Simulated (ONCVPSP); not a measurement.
## Pseudopotential generation for Cm: ONCV, LDA (Perdew-Wang 92), fully relativistic.

The input file (ONCVPSP 4.0.1):

```
# ATOM AND REFERENCE CONFIGURATION
# atsym  z   nc   nv     iexc    psfile
  Cm 96.00   13    5  -001012      upf
#
#   n    l    f
    1    0    2.00
    2    0    2.00
    2    1    6.00
    3    0    2.00
    3    1    6.00
    3    2   10.00
    4    0    2.00
    4    1    6.00
    4    2   10.00
    4    3   14.00
    5    0    2.00
    5    1    6.00
    5    2   10.00
    5    3    7.00
    6    0    2.00
    6    1    6.00
    6    2    1.00
    7    0    2.00
#
# PSEUDOPOTENTIAL AND OPTIMIZATION
# lmax
    3
#
#   l,   rc,      ep,       ncon, nbas, qcut
    0    1.70    0.00    5    9    8.90
    1    1.60    0.00    4    9    4.50
    2    3.65    0.00    4    9    4.30
    3    1.70    0.00    4    9   10.90
#
# LOCAL POTENTIAL
# lloc, lpopt,  rc(5),   dvloc0
    4    5    1.55    0.00
#
# VANDERBILT-KLEINMAN-BYLANDER PROJECTORs
# l, nproj, debl
    0    2    2.90
    1    1    3.90
    2    2    3.80
    3    2    2.30
#
# MODEL CORE CHARGE
# icmod, fcfact, rcfact
    3    5.50    1.20
#
# LOG DERIVATIVE ANALYSIS
# epsh1, epsh2, depsh
   -4.00    5.00    0.02
#
# OUTPUT GRID
# rlmax, drl
    6.00    0.01
#
# TEST CONFIGURATIONS
# ncnf
    4
# nvcnf
#   n    l    f
    5
    5    3    7.00
    6    0    2.00
    6    1    6.00
    6    2    1.00
    7    0    1.00
#
    5
    5    3    7.00
    6    0    2.00
    6    1    6.00
    6    2    1.00
    7    0    0.00
#
    5
    5    3    7.00
    6    0    2.00
    6    1    6.00
    6    2    0.00
    7    0    0.00
#
    5
    5    3    7.00
    6    0    1.00
    6    1    6.00
    6    2    1.00
    7    0    2.00
#
```

Command:

```bash
oncvpspr.x < Cm.dat > Cm.out
```

Output (shortened: citation, most of the input echo, consistency checks and plot data are left out):

```
ONCVPSP  (Optimized Norm-Conservinng Vanderbilt PSeudopotential)
relativistic version 4.0.1

#   n    l    f        energy (Ha)
    1    0    2.00    -4.7240910D+03
    2    0    2.00    -8.9691474D+02
    2    1    6.00    -6.9173349D+02    -8.6591353D+02
    3    0    2.00    -2.2956019D+02
    3    1    6.00    -1.7491440D+02    -2.1549794D+02
    3    2   10.00    -1.4504544D+02    -1.5307051D+02
    4    0    2.00    -6.0000469D+01
    4    1    6.00    -4.2780141D+01    -5.3598229D+01
    4    2   10.00    -3.0761627D+01    -3.2719431D+01
    4    3   14.00    -1.6972231D+01    -1.7500981D+01
    5    0    2.00    -1.3689835D+01
    5    1    6.00    -8.4079531D+00    -1.1120697D+01
    5    2   10.00    -4.2624068D+00    -4.6668716D+00
    5    3    7.00    -2.2587113D-01    -2.7726070D-01
    6    0    2.00    -2.0558049D+00
    6    1    6.00    -8.5576923D-01    -1.2954340D+00
    6    2    1.00    -7.2544655D-02    -9.3911624D-02
    7    0    2.00    -1.7306964D-01

Reference configufation results
  iterations    32
  all-electron total energy (Ha)   -3.13509014D+04

Begin loop to  construct optimized pseudo wave functions
and semi-local pseudopoentials for all angular momenta

Calculating optimized projector #   1

 for l=   0

    Fraction of norm inside rc  0.812822
    Optimizing pswf for qcut=   8.91 a_B^-1,  ecut=  39.68 Ha
    Residual kinetic energy error=  3.10D-06 Ha
 ERROR pspot:  first pseudo wave function has node,          program will stop
 ERROR pspot: try changing psp parameters for this l
```

The run stopped because the optimised pseudo-wave of the first projector has a node, so the radial equation cannot be inverted for a potential.

The run took about 0.38 s on one core of a shared server CPU.
